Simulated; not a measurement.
`[OH][SnH]([OH])[Cl]` and `[CH3][SnH]([OH])[OH]` differ in one atom or group.

PBE0-D4/def2-TZVP geometries, multiplicity 1. Each molecule was computed in one conformer, which needn't be the lowest.

Elements past krypton have def2 core potentials.

| property | `[OH][SnH]([OH])[Cl]` |
| --- | --- |
| HOMO energy (PBE/def2-TZVPP) / eV | -7.36 |
| LUMO energy (B3LYP/def2-TZVPP) / eV | -1.70 |
| size of the dipole moment (B3LYP/def2-TZVPP) / D | 0.75 |
| ideal-gas entropy at 298 K and 1 bar (rigid rotor, harmonic PBE0-D4/def2-TZVP) / J/(mol·K) | 355 |
| LUMO energy (PBE0/def2-TZVPP) / eV | -1.34 |
| HOMO–LUMO gap (PBE/def2-TZVPP) / eV | 5.05 |

(1) What does the change do to each property? (An estimate is asked.)

## Answers

(1) Computed: 
```tsv
property	`[CH3][SnH]([OH])[OH]`	shift
HOMO energy (PBE/def2-TZVPP) / eV	-6.60	0.76
LUMO energy (B3LYP/def2-TZVPP) / eV	-0.53	1.17
size of the dipole moment (B3LYP/def2-TZVPP) / D	1.17	0.42
ideal-gas entropy at 298 K and 1 bar (rigid rotor, harmonic PBE0-D4/def2-TZVP) / J/(mol·K)	366	11
LUMO energy (PBE0/def2-TZVPP) / eV	-0.16	1.18
HOMO–LUMO gap (PBE/def2-TZVPP) / eV	5.49	0.44
```

With PBE0 the HOMO rises by 0.84 eV and the LUMO rises by 1.18 eV, so the gap widens by about 0.34 eV. PBE moves the HOMO by 0.76 eV and ωB97M-V by 0.88 eV. The zero-point energy changes by 91.4 kJ/mol with +9 modes. Dipoles are sizes alone; their direction can turn. Modes under 60 cm⁻¹, often nearly free rotors, make the harmonic entropy too high.

B3LYP here is the variant with VWN-RPA as its local correlation; programs differ in this.

Positive LUMOs are unbound, so they and the gaps depend on the basis.

Wall-clock times of runs on species here (7 to 10 atoms): PBE0-D4/def2-TZVPP single point (2 runs), 2.2 to 3.1 s each; B97M-V/def2-TZVPP single point (2 runs), 7 to 7.5 s each; wB97M-V/def2-TZVPP single point (2 runs), 8.5 to 11 s each; PBE0-D4/def2-TZVP relaxation (2 runs), 33 to 83 s each; PBE0-D4/def2-TZVP vibrational analysis (2 runs), 1.7 to 1.8 min each. They ran on 2 to 4 threads (processor not recorded). The program was a development build.
